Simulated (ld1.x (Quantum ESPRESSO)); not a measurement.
## Ni (Z = 28): PAW pseudisation with LDA (PZ), scalar-relativistic reference atom.

Input for ld1.x (Quantum ESPRESSO) 7.5:

```
&input
   title='Ni', zed=28., rel=1, dft='PZ', iswitch=3,
   config='[Ar] 3d8.5 4s1.5 4p0',
   nld=3, rlderiv=3.30, eminld=-3.0, emaxld=5.0, deld=0.02
 /
 &inputp
   pseudotype=3, lpaw=.true., tm=.true., lloc=-2, rcloc=2.90,
   nlcc=.true., new_core_ps=.true.,
   which_augfun='BESSEL', rmatch_augfun=1.05,
   file_pseudopw='Ni.UPF', file_wfcaegen='ae.wfc', file_wfcncgen='nc.wfc', file_beta='beta', file_chi='chi', file_wfcusgen='us.wfc'
 /
6
4S  1  0   1.50   0.00  1.45  1.85  0.0
4S  1  0   0.00  -0.05  1.45  1.85  0.0
4P  2  1   0.00   0.00  2.25  3.05  0.0
4P  2  1   0.00   1.45  2.25  3.05  0.0
3D  3  2   8.50   0.00  1.30  1.55  0.0
3D  3  2   0.00   1.45  1.30  1.55  0.0
 &test
   configts(1)='3d8.5 4s1.5 4p0'
 /
```

Command:

```bash
ld1.x < Ni.in > Ni.out
```

Resulting log (shortened: banner, matrices, multipoles, cross overlaps and the repeated all-electron block are left out):

```
Program LD1 v.7.5
     --------------------------- All-electron run ----------------------------

     Ni
     scalar relativistic calculation

     atomic number is 28.00
     dft =PZ   lsd =0 sic =0 latt =0  beta=0.20 tr2=1.0E-14
     Exchange-correlation= PZ
                           (   1   1   0   0   0   0   0)
     mesh =1195 r(mesh) =  98.77016 a.u. xmin = -7.00 dx = 0.01250
     1 Ry =  13.60569312 eV, c = 137.03599908

     n l     nl                  e(Ry)          e(Ha)          e(eV)
     1 0     1S 1( 2.00)      -602.1330      -301.0665     -8192.4373
     2 0     2S 1( 2.00)       -71.7951       -35.8975      -976.8218
     2 1     2P 1( 6.00)       -61.8256       -30.9128      -841.1806
     3 0     3S 1( 2.00)        -7.9229        -3.9615      -107.7970
     3 1     3P 1( 6.00)        -5.0438        -2.5219       -68.6248
     3 2     3D 1( 8.50)        -0.5038        -0.2519        -6.8550
     4 0     4S 1( 1.50)        -0.3877        -0.1939        -5.2750
     4 1     4P 1( 0.00)        -0.0794        -0.0397        -1.0807

     final scf error:  8.7E-15 reached in  25 iterations

     Etot =   -3036.200223 Ry,   -1518.100112 Ha,  -41309.608498 eV

     Ekin =    3077.025274 Ry,    1538.512637 Ha,   41865.061611 eV
     Encl =   -7297.414099 Ry,   -3648.707049 Ha,  -99286.376817 eV
     Eh   =    1305.835796 Ry,     652.917898 Ha,   17766.801116 eV
     Exc  =    -121.647195 Ry,     -60.823598 Ha,   -1655.094407 eV

     normalization and overlap integrals

     s(1S/1S) =  1.000000  <r> =   0.0542  <r2> =    0.0039  r(max) =   0.0353
     s(2S/2S) =  1.000000  <r> =   0.2454  <r2> =    0.0711  r(max) =   0.2055
     s(2P/2P) =  1.000000  <r> =   0.2155  <r2> =    0.0570  r(max) =   0.1641
     s(3S/3S) =  1.000000  <r> =   0.7431  <r2> =    0.6388  r(max) =   0.6410
     s(3P/3P) =  1.000000  <r> =   0.7825  <r2> =    0.7248  r(max) =   0.6491
     s(3D/3D) =  1.000000  <r> =   1.0572  <r2> =    1.5547  r(max) =   0.6331
     s(4S/4S) =  1.000000  <r> =   2.8796  <r2> =    9.7283  r(max) =   2.2655
     s(4P/4P) =  1.000000  <r> =   4.5182  <r2> =   24.9467  r(max) =   3.3377

     ------------------------ End of All-electron run ------------------------

     --------------------- Generating PAW atomic setup --------------------

      Generating local potential from pseudized AE potential:
      Matching radius rcloc =   2.9000
      Enforcing V''(0)=0 (lloc=-2)

      Local pseudo, rcloc= 2.909 Estimated cut-off energy=     3.70 Ry

      Computing core charge for nlcc:

       r > 0.39 : true rho core
      Core charge pseudized with two Bessel functions
      Integrated core pseudo-charge :  12.96
      Wfc-us  4S rcutus= 1.855  Estimated cut-off energy=    12.10 Ry
      Wfc-us  4S rcutus= 1.855  Estimated cut-off energy=    12.49 Ry
      Wfc-us  4P rcutus= 3.058  Estimated cut-off energy=     7.92 Ry
      Wfc-us  4P rcutus= 3.058  Estimated cut-off energy=    13.77 Ry
      Wfc-us  3D rcutus= 1.557  Estimated cut-off energy=    48.01 Ry
      Wfc-us  3D rcutus= 1.557  Estimated cut-off energy=    85.80 Ry

     Required augmentation: BESSEL   radius:    1.050000
     Suggested rho cutoff for augmentation:  88.89 Ry

     Estimated PAW energy = -180.416225 Ryd

     ------------------- End of pseudopotential generation -------------------

     Computing logarithmic derivative in   3.31701
     Computing logarithmic derivative in   3.31701
     Computing the partial wave expansion
     R is outside the sphere for l=    0 j= 0.00
     R is outside the sphere for l=    0 j= 0.00
     R is outside the sphere for l=    1 j= 0.00
     R is outside the sphere for l=    1 j= 0.00
     R is outside the sphere for l=    2 j= 0.00
     R is outside the sphere for l=    2 j= 0.00

     ---------------------- Testing the pseudopotential ----------------------

     Ni
     scalar relativistic calculation

     atomic number is 28.00   valence charge is 10.00
     dft = SLA  PZ   NOGX NOGC   lsd =0 sic =0 latt =0  beta=0.20 tr2=1.0E-14
     mesh =1195 r(mesh) =  98.77016 xmin = -7.00 dx = 0.01250

     n l     nl             e AE (Ry)        e PS (Ry)    De AE-PS (Ry)
     3 2     3D   1( 8.50)       -0.50383       -0.50384        0.00001
     1 0     4S   1( 1.50)       -0.38770       -0.38771        0.00000
     2 1     4P   1( 0.00)       -0.07943       -0.07943        0.00000

     eps = 2.0E-16  iter =  6

     Etot =   -3036.200223 Ry,   -1518.100112 Ha,  -41309.608498 eV
     Etotps =  -180.416227 Ry,     -90.208113 Ha,   -2454.687818 eV

     Ekin =     150.481230 Ry,      75.240615 Ha,    2047.401431 eV
     Encl =    -285.484936 Ry,    -142.742468 Ha,   -3884.220431 eV
     Ehrt =      76.234665 Ry,      38.117333 Ha,    1037.225463 eV
     Ecxc =    -121.647186 Ry,     -60.823593 Ha,   -1655.094281 eV
     (Ecc =     -38.151523 Ry,     -19.075762 Ha,    -519.077918 eV)

     ---------------------- End of pseudopotential test ----------------------
```

Generation and configuration tests took about 2.8 s on one core of a shared server CPU.

Transferability test of the new file with ld1.x, input:

```
&input
   title='Ni', zed=28., rel=1, dft='PZ', iswitch=2,
   config='[Ar] 3d8.5 4s1.5 4p0'
 /
 &test
   file_pseudo='Ni.UPF', nconf=10,
   configts(1)='3d8.5 4s1.5 4p0',
   configts(2)='3d8 4s2 4p0',
   configts(3)='3d8 4s1 4p0',
   configts(4)='3d8 4s0 4p0',
   configts(5)='3d7 4s2 4p0',
   configts(6)='3d7 4s2 4p1',
   configts(7)='3d8 4s1 4p1',
   configts(8)='3d7 4s0 4p0',
   configts(9)='3d8.5 4s1.5 4p0', lsdts(9)=1,
   configts(10)='3d8 4s2 4p0', lsdts(10)=1
 /
```

```bash
ld1.x < Ni.test.in > Ni.test.out
```

Pseudopotential blocks of its output, shortened (energy terms left out; the distinct warnings before each block abridged to one line each):

```
     ---------------------- Testing the pseudopotential ----------------------

     n l     nl             e AE (Ry)        e PS (Ry)    De AE-PS (Ry)
     3 2     3D   1( 8.50)       -0.50383       -0.50384        0.00001
     1 0     4S   1( 1.50)       -0.38770       -0.38771        0.00000
     2 1     4P   1( 0.00)       -0.07943       -0.07943        0.00000

     eps = 1.6E-16  iter =  6

     Etot =   -3036.200223 Ry,   -1518.100112 Ha,  -41309.608498 eV
     Etotps =  -180.416227 Ry,     -90.208113 Ha,   -2454.687818 eV

     ---------------------- End of pseudopotential test ----------------------

          Warning: n=3, l=2 expected 0 nodes, found 1
     ---------------------- Testing the pseudopotential ----------------------

     n l     nl             e AE (Ry)        e PS (Ry)    De AE-PS (Ry)
     3 2     3D   1( 8.00)       -0.67162       -0.67771        0.00609  !
     1 0     4S   1( 2.00)       -0.43115       -0.43059       -0.00056
     2 1     4P   1( 0.00)       -0.09863       -0.09845       -0.00018

     eps = 2.6E-15  iter = 10

     Etot =   -3036.111944 Ry,   -1518.055972 Ha,  -41308.407400 eV
     Etotps =  -180.326456 Ry,     -90.163228 Ha,   -2453.466429 eV
     dEtot_ae =       0.088279 Ry
     dEtot_ps =       0.089770 Ry,   Delta E=      -0.001491 Ry

     ---------------------- End of pseudopotential test ----------------------

          ---------------------- Testing the pseudopotential ----------------------

     n l     nl             e AE (Ry)        e PS (Ry)    De AE-PS (Ry)
     3 2     3D   1( 8.00)       -1.34216       -1.34803        0.00588  !
     1 0     4S   1( 1.00)       -0.99315       -0.99298       -0.00017
     2 1     4P   1( 0.00)       -0.57324       -0.57312       -0.00012

     eps = 3.2E-15  iter = 10

     Etot =   -3035.406302 Ry,   -1517.703151 Ha,  -41298.806649 eV
     Etotps =  -179.621152 Ry,     -89.810576 Ha,   -2443.870274 eV
     dEtot_ae =       0.793921 Ry
     dEtot_ps =       0.795075 Ry,   Delta E=      -0.001154 Ry

     ---------------------- End of pseudopotential test ----------------------

          BEWARE! Errors in PS-KS equations
     Warning: n=1, l=0 expected 0 nodes, found 3
     Warning: n=2, l=1 expected 0 nodes, found 3
     ---------------------- Testing the pseudopotential ----------------------

     n l     nl             e AE (Ry)        e PS (Ry)    De AE-PS (Ry)
     3 2     3D   1( 8.00)       -2.10990       -2.10990        0.00000
     1 0     4S   1( 0.00)       -1.60533       -1.60533        0.00000
     2 1     4P   1( 0.00)       -1.10670       -1.10670        0.00000

     eps = 1.2E-29  iter =  3

     Etot =   -3034.108361 Ry,   -1517.054180 Ha,  -41281.147256 eV
     Etotps =  -117.996029 Ry,     -58.998015 Ha,   -1605.417761 eV
     dEtot_ae =       2.091863 Ry
     dEtot_ps =      62.420198 Ry,   Delta E=     -60.328335 Ry

     ---------------------- End of pseudopotential test ----------------------

          ---------------------- Testing the pseudopotential ----------------------

     n l     nl             e AE (Ry)        e PS (Ry)    De AE-PS (Ry)
     3 2     3D   1( 7.00)       -1.78628       -1.82246        0.03618  !
     1 0     4S   1( 2.00)       -1.12277       -1.12414        0.00138
     2 1     4P   1( 0.00)       -0.65964       -0.66118        0.00154

     eps = 1.0E-15  iter = 12

     Etot =   -3034.906108 Ry,   -1517.453054 Ha,  -41292.001163 eV
     Etotps =  -179.101865 Ry,     -89.550932 Ha,   -2436.805013 eV
     dEtot_ae =       1.294115 Ry
     dEtot_ps =       1.314362 Ry,   Delta E=      -0.020247 Ry

     ---------------------- End of pseudopotential test ----------------------

          ---------------------- Testing the pseudopotential ----------------------

     n l     nl             e AE (Ry)        e PS (Ry)    De AE-PS (Ry)
     3 2     3D   1( 7.00)       -1.20890       -1.24117        0.03226  !
     1 0     4S   1( 2.00)       -0.60789       -0.60769       -0.00020
     2 1     4P   1( 1.00)       -0.20263       -0.20315        0.00051

     eps = 3.0E-15  iter = 17

     Etot =   -3035.328773 Ry,   -1517.664387 Ha,  -41297.751819 eV
     Etotps =  -179.525595 Ry,     -89.762798 Ha,   -2442.570156 eV
     dEtot_ae =       0.871450 Ry
     dEtot_ps =       0.890632 Ry,   Delta E=      -0.019182 Ry

     ---------------------- End of pseudopotential test ----------------------

          ---------------------- Testing the pseudopotential ----------------------

     n l     nl             e AE (Ry)        e PS (Ry)    De AE-PS (Ry)
     3 2     3D   1( 8.00)       -0.81217       -0.81789        0.00572  !
     1 0     4S   1( 1.00)       -0.52244       -0.52211       -0.00033
     2 1     4P   1( 1.00)       -0.16628       -0.16622       -0.00006

     eps = 1.8E-15  iter = 16

     Etot =   -3035.767989 Ry,   -1517.883994 Ha,  -41303.727646 eV
     Etotps =  -179.982784 Ry,     -89.991392 Ha,   -2448.790532 eV
     dEtot_ae =       0.432235 Ry
     dEtot_ps =       0.433442 Ry,   Delta E=      -0.001208 Ry

     ---------------------- End of pseudopotential test ----------------------

          BEWARE! Errors in PS-KS equations
     ---------------------- Testing the pseudopotential ----------------------

     n l     nl             e AE (Ry)        e PS (Ry)    De AE-PS (Ry)
     3 2     3D   1( 7.00)       -3.48270       -3.48270        0.00000
     1 0     4S   1( 0.00)       -2.46620       -2.46620        0.00000
     2 1     4P   1( 0.00)       -1.86648       -1.86648        0.00000

     eps = 3.3E-29  iter =  3

     Etot =   -3031.330247 Ry,   -1515.665124 Ha,  -41243.349100 eV
     Etotps =  -125.495722 Ry,     -62.747861 Ha,   -1707.456280 eV
     dEtot_ae =       4.869976 Ry
     dEtot_ps =      54.920505 Ry,   Delta E=     -50.050529 Ry

     ---------------------- End of pseudopotential test ----------------------
```

The test run then stopped with an error in new_paw_hamiltonian: “negative rho”.
